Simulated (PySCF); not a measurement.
All of these have the formula C6H10O. Theory: PySCF, TDDFT B3LYP/def2-SVPD, vertical, gas phase, core orbitals frozen in the response. Geometries: PBE0-D3(BJ)/def2-SVP; one conformer of each isolated species. Triplets are in the Tamm–Dancoff approximation.

A. `C=CC(=O)C(C)C`
B. `O(C1C(=C1C)C)C`
C. `C1C[C@H]2CC[C@@H]1O2`

Lowest singlet levels (six at most, fewer where fewer were computed) with oscillator strengths:

1. 6.70 eV (f 0.016); 7.50 eV (f 0.000); 7.53 eV (f 0.001); 7.74 eV (f 0.000); 7.78 eV (f 0.001); 8.11 eV (f 0.035); T1 6.61 eV
2. 5.89 eV (f 0.003); 6.16 eV (f 0.007); 6.34 eV (f 0.005); 6.73 eV (f 0.101); 6.76 eV (f 0.032); 6.97 eV (f 0.005)
3. 3.58 eV (f 0.000); 5.85 eV (f 0.265); 6.49 eV (f 0.002); 6.57 eV (f 0.008); 6.71 eV (f 0.022); 6.79 eV (f 0.001); T1 3.15 eV

Question: Which spectrum belongs to which structure?

Answer: 1 = C, 2 = B, 3 = A.
- A: S1 at 3.58 eV, HOMO→LUMO (98%); Löwdin shares by element: HOMO oxygen 59%, carbon 31% or more; LUMO carbon 65% or more, oxygen 19% (atoms not listed hold the other 16%); HOMO -7.04 and LUMO -1.94 eV.
- B: S1 at 5.89 eV, HOMO→LUMO+1 (82%), HOMO-1→LUMO+1 (12%); Löwdin shares by element: HOMO oxygen 44%, carbon 33% or more (atoms not listed hold the other 23%); LUMO carbon 40% or more, hydrogen 8% or more (atoms not listed hold the other 52%); HOMO -6.66 and LUMO 0.33 eV.
- C: S1 at 6.70 eV, HOMO→LUMO (98%); Löwdin shares by element: HOMO oxygen 64%, carbon 16% or more (atoms not listed hold the other 19%); LUMO carbon 35% or more (atoms not listed hold the other 65%); HOMO -7.25 and LUMO 0.35 eV; point group C2v, 2 of its 6 listed states under f = 0.0005.

Cost: 3 timed runs behind this (TDDFT B3LYP/def2-SVPD; inputs of 17 atoms) needed 49 s to 2.7 min of wall time each, on one thread (processor not recorded).
